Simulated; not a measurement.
```xyz
13

C     1.727    0.589   -0.609
Si   -0.106    0.824   -0.646
O    -0.646    0.033   -1.982
O    -0.801    0.230    0.712
Si   -1.049   -1.116    1.605
H     2.189    1.025   -1.498
H     2.162    1.065    0.273
H     1.979   -0.474   -0.584
H    -0.507    2.253   -0.698
H    -1.563    0.148   -2.232
H    -1.374   -0.705    2.993
H     0.170   -1.970    1.618
H    -2.181   -1.902    1.048
```

Charge 0, multiplicity 1.

(1) List the PBE0/def2-TZVPP orbital energies in eV. (Estimate.)

## Answers

(1) The calculation gave: Occupied: -1803.21, -1803.03, -522.65, -522.63, -277.69, -145.37, -145.28, -100.08, -100.04, -100.00, -99.97, -99.92, -99.92, -28.29, -27.67, -19.71, -16.37, -15.06, -13.17, -12.17, -11.63, -11.27, -11.09, -11.05, -10.18, -9.70, -9.20, -8.84, -8.43. Lowest empty: 0.24, 0.92, 1.39, 1.76, 1.78, 2.10, 2.35, 2.86.
